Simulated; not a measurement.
# Relative stability

The two ends of one reaction step of CH₆BNS, singlet (PBE0-D4/def2-TZVP).

A:

```
10
angstrom
B -0.2938 -0.0697 1.4094
N 0.0145 0.6025 -0.0202
C 0.1053 -0.3948 -1.1058
S 0.9906 -0.1034 2.5009
H 0.9130 1.0664 0.1188
H -1.4286 -0.4640 1.4232
H -0.6827 1.3086 -0.2509
H 0.3217 0.0832 -2.0613
H 0.8988 -1.0949 -0.8495
H -0.8390 -0.9341 -1.1646
```

B:

```xyz
10
angstrom
B 0.1597 -0.2532 1.0940
N 0.0224 0.2760 -0.1827
C -0.3617 -0.4606 -1.3646
S 0.6434 0.6955 2.5613
H 0.7841 1.9027 1.9859
H -0.0474 -1.4156 1.2809
H 0.1958 1.2553 -0.3464
H 0.4183 -0.4274 -2.1317
H -0.5284 -1.5033 -1.0958
H -1.2862 -0.0695 -1.8008
```

Program: an electronic-structure code. Basis: def2-TZVPP. Cores are frozen in the correlated methods. B3LYP uses VWN-RPA correlation.

Task: Which structure is lower at CCSD(T), and by how much? (An estimate is asked for; the value comes from the calculation.)

Result: The calculation gives: B, by 92.0 kJ/mol (electronic energy, against the other). By their contacts, A is CH₆BNS ([CH3][NH2][BH][S]) and B is CH₆BNS ([CH3][NH][BH][SH]).

All methods give the same order:

| method | E(B) − E(A) (kJ/mol) |
| --- | --- |
| SPW92 | -94.3 |
| PBE-D4 | -94.5 |
| BLYP-D4 | -96.9 |
| r2SCAN-D4 | -96.2 |
| B97M-V | -96.5 |
| PBE0-D4 | -97.7 |
| B3LYP-D4 | -100.1 |
| r2SCAN0-D4 | -98.3 |
| BHLYP-D4 | -104.1 |
| CAM-B3LYP-D4 | -104.6 |
| wB97X-V | -102.7 |
| wB97M-V | -98.5 |
| B2PLYP | -97.0 |
| PBE-QIDH | -96.2 |
| RPA on PBE | -93.5 |
| HF | -109.6 |
| MP2 | -89.5 |
| CCSD | -96.7 |
| CCSD(T) | -92.0 |

T1 diagnostic: at most 0.015.

Labels in which every atom is bracketed show which atoms are joined, not bond orders.

For scale, one of the runs: CCSD(T)/def2-TZVPP, 219 basis functions, launched by `dft run in.yaml --threads 4 --pin off --events-out ev --progress --plain --max-ram 9574MiB`. Time: 110 s of wall clock on 4 CPU threads of an AMD EPYC; the host was shared. Peak host memory: 3.4 GiB.
